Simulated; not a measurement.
Reactions of `CNB(C)Cl`.

Gas-phase electronic energies from the program, PBE0-D4/def2-TZVP geometries. CBS: MP2 limit from def2 TZ/QZ plus the TZ coupled-cluster correction, frozen cores. This one scheme is used for every species, atoms too. DFT in def2-TZVPP. Open shells (•) are unrestricted, without spin–orbit coupling. Spin–orbit coupling would lower the free atoms: a little for B, C, Cl. Each species was taken in one conformer, which may not be the lowest.

```csv
reaction,MP2/CBS(def2) (kcal/mol),r2SCAN-D4 (kcal/mol),ωB97M-V (kcal/mol),PBE-D4 (kcal/mol),CCSD(T)/CBS(def2) (kcal/mol)
`CNB(C)Cl` + CH₄ → `CNB(C)C` + HCl,25.8,25.7,24.8,24.5,24.4
`CNB(C)Cl` → B• + 2 C• + Cl• + 7 H• + N•,1123.7,1114.1,1116.1,1134.1,1107.3
`CNB(C)Cl` + SiH₄ → `CNB(C)[SiH3]` + HCl,28.8,27.3,28.0,24.4,26.7
`CNB(C)Cl` + HCl → `CB(Cl)Cl` + CH₃NH₂,12.3,11.7,12.4,11.7,12.8
`CNB(C)Cl` + HCl → `CNB(Cl)Cl` + CH₄,-19.4,-19.5,-18.5,-18.9,-18.1
`CNB(C)Cl` → `[CH2]` (triplet) + `CB(N)Cl`,99.2,90.9,96.9,98.5,96.6
`CNB(C)Cl` + H₂ → `CNBCl` + CH₄,-3.8,-4.7,-5.1,-4.5,-4.9
`CNB(C)Cl` + `NCBO` → `COBCN` + `CNBCl`,29.4,28.0,27.5,27.7,27.5
`CNB(C)Cl` + NH₃ → `CNB(C)N` + HCl,4.7,3.9,3.2,4.1,3.8
`CNB(C)Cl` + `N=C=O` → `CB(Cl)N=C=O` + CH₃NH₂,8.1,7.7,8.2,8.1,8.4
```

Largest T1 diagnostic: 0.018, for `N=C=O`.

Wall times of runs on species here (2 to 15 atoms): PBE-D4/def2-TZVPP single point (19 runs), 0.1 to 3.6 s each; PBE0-D4/def2-TZVP vibrational analysis (16 runs), 0.15 s to 4.3 min each. They ran on 2 to 4 threads of various AMD EPYC and Arm Neoverse processors (where recorded). Some hosts were shared with other jobs. The program was a development build.
